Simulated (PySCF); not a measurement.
Bonds: W1-Sb2 2.779 Å, W1-C6 2.007 Å, W1-C8 2.063 Å, W1-C10 2.062 Å, W1-C12 2.062 Å, W1-C14 2.062 Å, C6-O7 1.148 Å, C8-O9 1.145 Å, C10-O11 1.145 Å, C12-O13 1.145 Å, C14-O15 1.145 Å. Sb2 carries H3, H4, H5.

Geometry: PBE0-D3(BJ)/def2-SVP; GIAO absolute shieldings from PySCF 2.14.0 with density-fitted response routines, gas phase, scalar relativity only through the core potential, averaged over equivalent atoms.

At KT2/pcSseg-1 (def2-TZVP on Sb, def2-TZVP on W) (275 basis functions, 3.3 min wall time on 1 thread of an Arm Neoverse N1, shared host):
```json
{"atoms": "H3/H4/H5", "σ (ppm)": "26.39"}
{"atoms": "C6", "σ (ppm)": "-14.0"}
{"atoms": "C8/C10/C12/C14", "σ (ppm)": "-8.6"}
{"atoms": "O7", "σ (ppm)": "-67.4"}
{"atoms": "O9/O11/O13/O15", "σ (ppm)": "-61.0"}
```

Task: Estimate the result of repeating the calculation with PBE0/pcSseg-1 (def2-TZVP on Sb, def2-TZVP on W).

Result: 
| atoms | σ at PBE0/pcSseg-1 (def2-TZVP on Sb, def2-TZVP on W) | change |
| --- | --- | --- |
| H3/H4/H5 | 26.52 | +0.13 |
| C6 | -35.3 | -21.3 |
| C8/C10/C12/C14 | -30.5 | -21.9 |
| O7 | -83.7 | -16.3 |
| O9/O11/O13/O15 | -79.2 | -18.2 |

The largest change is at C8/C10/C12/C14 (carbon bonded to O, W). Cost: 275 basis functions, 3.7 min wall time on 1 thread of an Arm Neoverse N1, shared host.

Sb, W is described by an effective core potential, so it has no shielding of its own here; spin–orbit effects on the atoms bonded to it, which can be large, are absent, and the values of these neighbours are rough.
